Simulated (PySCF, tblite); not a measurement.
Isomers of C4H9FGe. Method: GFN2-xTB as coded in tblite; computed harmonic values from a numerical Hessian at the method's own geometry, unscaled. The method is semi-empirical: single wavenumbers can be off by several per cent or more. Modes of hydrogen on germanium can be 10 to 20 % off. One conformer each.

Electronic energies: PBE0-D3(BJ)/def2-SVP at its own geometries (PySCF, gas phase).

| SMILES | electronic energy, lowest = 0 (kJ/mol) |
| --- | --- |
| F[C@@H]1CC[CH2][GeH2]1 | 30.3 |
| [CH3][Ge@H]1[CH2][C@H](F)[CH2]1 | 58.5 |
| C[C@@H]1[GeH2][CH2][C@H]1F | 84.4 |
| [CH3][Ge@H]1[CH2][C@@H](F)[CH2]1 | 55.8 |
| F[C@H]1C[CH2][GeH2][CH2]1 | 0.0 |

Task: How do GFN2-xTB zero-point energies change the relative energies?

Result: 
```
                          SMILES  ZPE (kJ/mol)  of it from modes above 1550 cm⁻¹  electronic (kJ/mol)  with ZPE, lowest = 0 (kJ/mol)  lowest mode (cm⁻¹)  rings
       F[C@H]1C[CH2][GeH2][CH2]1         304.7                             148.8                  0.0                            0.0                  76      1
          F[C@@H]1CC[CH2][GeH2]1         304.7                             148.3                 30.3                           30.3                  92      1
[CH3][Ge@H]1[CH2][C@@H](F)[CH2]1         302.4                             154.6                 55.8                           53.5                  83      1
 [CH3][Ge@H]1[CH2][C@H](F)[CH2]1         302.7                             155.2                 58.5                           56.6                  72      1
      C[C@@H]1[GeH2][CH2][C@H]1F         300.3                             148.4                 84.4                           80.0                  79      1
```

The zero-point energies span 4.4 kJ/mol, from `C[C@@H]1[GeH2][CH2][C@H]1F` to `F[C@@H]1CC[CH2][GeH2]1`. The order is unchanged.

Task: And how do the electronic energies of GFN2-xTB itself compare?

Result: `F[C@H]1C[CH2][GeH2][CH2]1` 0.0; `F[C@@H]1CC[CH2][GeH2]1` 11.9; `[CH3][Ge@H]1[CH2][C@@H](F)[CH2]1` 79.1; `[CH3][Ge@H]1[CH2][C@H](F)[CH2]1` 79.5; `C[C@@H]1[GeH2][CH2][C@H]1F` 70.5 kJ/mol, lowest = 0. Against the energies above, taken from the same isomer `F[C@H]1C[CH2][GeH2][CH2]1`, the largest difference is 23.3 kJ/mol. The two levels were optimised apart and needn't hold the same conformer.

Task: What do entropy and thermal enthalpy add at 298.15 K and 1 bar (rigid rotor, harmonic oscillator, one conformer each)?

Result: 
```tsv
SMILES	point group	symmetry number	S (J/(mol K))	H − H(0) (kJ/mol)	ZPE + H − H(0) − TS (kJ/mol)
F[C@H]1C[CH2][GeH2][CH2]1	C1	1	348.6	20.89	221.6
F[C@@H]1CC[CH2][GeH2]1	C1	1	349.7	21.17	221.6
[CH3][Ge@H]1[CH2][C@@H](F)[CH2]1	Cs	1	368.7	23.58	216.0
[CH3][Ge@H]1[CH2][C@H](F)[CH2]1	Cs	1	371.4	23.77	215.8
C[C@@H]1[GeH2][CH2][C@H]1F	C1	1	359.1	22.52	215.7
```

Wall-clock times with 15 atoms in the input: PBE0-D3(BJ)/def2-SVP geometry optimisation in PySCF (5 runs), 62 s to 2.6 min each. They ran on one thread of various Arm Neoverse processors. Each time covers all that its run computed. The hosts were shared with other jobs, which can slow a run.
